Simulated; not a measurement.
Reactions of FGeH$_{5}$OSi, SMILES `O[SiH2][GeH2][F]`.

Isolated molecules relaxed with PBE0-D4/def2-TZVP; ΔE leaves out vibrations. CCSD(T)/CBS adds triple-zeta CCSD(T) − MP2 to the extrapolated MP2 energy (def2 sets, frozen cores). This one scheme is used for every species. Elements past krypton have def2 core potentials. For Ge, I, Se outer-core shells are correlated without core-valence functions, which leaves a few kJ/mol of doubt a bond. Scalar relativity is left out up to krypton. Each species was taken in one conformer, which may not be the lowest.

| reaction | HF/CBS(def2) (eV) | CCSD(T)/CBS(def2) (eV) |
| --- | --- | --- |
| `O[SiH2][GeH2][F]` + `N[SiH2][SiH3]` → `O[SiH2]N[SiH2][SiH3]` + `[F][GeH3]` | -0.88 | -0.76 |
| `O[SiH2][GeH2][F]` + `SS` → `O[SiH2]SS` + `[F][GeH3]` | -0.69 | -0.65 |
| `O[SiH2][GeH2][F]` + `CO[SiH](O)O` → `CO[SiH](O)O[SiH2]O` + `[F][GeH3]` | -1.59 | -1.32 |
| `O[SiH2][GeH2][F]` + `FBN[SiH3]` → `F[BH][GeH2][F]` + `O[SiH2]N[SiH3]` | 0.81 | 0.86 |
| `O[SiH2][GeH2][F]` + propene → `C=C[CH2][GeH2][F]` + silanol | 0.08 | 0.12 |
| `O[SiH2][GeH2][F]` + `N[SiH2]F` → `[NH2][GeH2][F]` + `O[SiH2][SiH2]F` | 0.70 | 0.75 |
| `O[SiH2][GeH2][F]` + `BCS` → `BC[S][GeH2][F]` + silanol | -0.63 | -0.53 |
| `O[SiH2][GeH2][F]` + `N=C[SiH3]` → `[F][GeH2]/[N]=C/[SiH3]` + silanol | -0.24 | -0.09 |
| `O[SiH2][GeH2][F]` + HI → `O[SiH2]I` + `[F][GeH3]` | -1.06 | -0.91 |
| `O[SiH2][GeH2][F]` + `C[SiH](S)[SeH]` → `O[SiH2][GeH2][SH]` + `C[SiH](F)[SeH]` | -0.83 | -0.76 |

Largest T1 diagnostic: 0.013, for `F[BH][GeH2][F]`.

Wall-clock times of runs on species here (2 to 15 atoms): PBE0-D4/def2-TZVP relaxation (26 runs), 2 s to 1.9 min each on 2 to 4 threads, plus one NVIDIA H100 GPU for 2 of the runs; PBE0-D4/def2-TZVP vibrational analysis (16 runs), 3.6 s to 3.7 min each on 2 to 4 threads. They ran on various AMD EPYC, Arm Neoverse and Intel Xeon processors (where recorded). Some hosts and some GPUs were shared, and the program was a development build.
